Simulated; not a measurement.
Values are calculated unless marked as measured or tabulated.
Ra2+, 86 electrons, occupied as [Rn]. Code: a radial shooting solver on a logarithmic mesh with Libxc functionals. Model: scalar-relativistic Kohn-Sham, PBEsol, spin-unpolarised, spherical densities, point nucleus.

Normalised radial functions P(r) = r R(r), r in bohr:

```
   r/bohr * 6p (the largest magnitude, 0.823, reaches the edge; | marks zero)
 0.001072                             *
 0.001259                             *
 0.001477                             *
 0.001733                             *
 0.002018                             *
 0.002368                             *
 0.002779                             *
 0.003261                             *
 0.003827                             *
 0.004455                             |*
 0.005228                             |*
 0.006135                             |*
 0.007199                             |*
 0.008381                             |*
 0.009835                             | *
  0.01154                             | *
  0.01354                             |  *
  0.01589                             |  *
   0.0185                             |   *
  0.02171                             |   *
  0.02548                             |    *
   0.0299                             |    *
  0.03509                             |    *
  0.04085                             |   *
  0.04794                             |  *
  0.05626                             |*
  0.06602                            *|
  0.07748                          *  |
  0.09019                        *    |
   0.1058                       *     |
   0.1242                       *     |
   0.1458                        *    |
   0.1711                            *|
   0.1991                             |  *
   0.2337                             |      *
   0.2742                             |        *
   0.3218                             |       *
   0.3777                             |   *
   0.4396                           * |
   0.5159                    *        |
   0.6055                *            |
   0.7105                *            |
   0.8338                    *        |
   0.9707                             *
    1.139                             |         *
    1.337                             |                  *
    1.569                             |                        *
    1.826                             |                          *
    2.143                             |                        *
    2.515                             |                   *
    2.951                             |              *
    3.463                             |        *
    4.032                             |    *
    4.731                             | *
    5.552                             |*
    6.516                             *
    7.646                             *
    8.901                             *
    10.45                             *
    12.26                             *
```

6p: eigenvalue -28.700 eV, 4 radial nodes at r = 0.0631, 0.180, 0.419, 0.978 bohr, <r> = 2.06 bohr, 90 % of the charge inside 2.97 bohr.

Run time: the run behind this took 0.2 s (wall time) on one thread (processor not recorded).
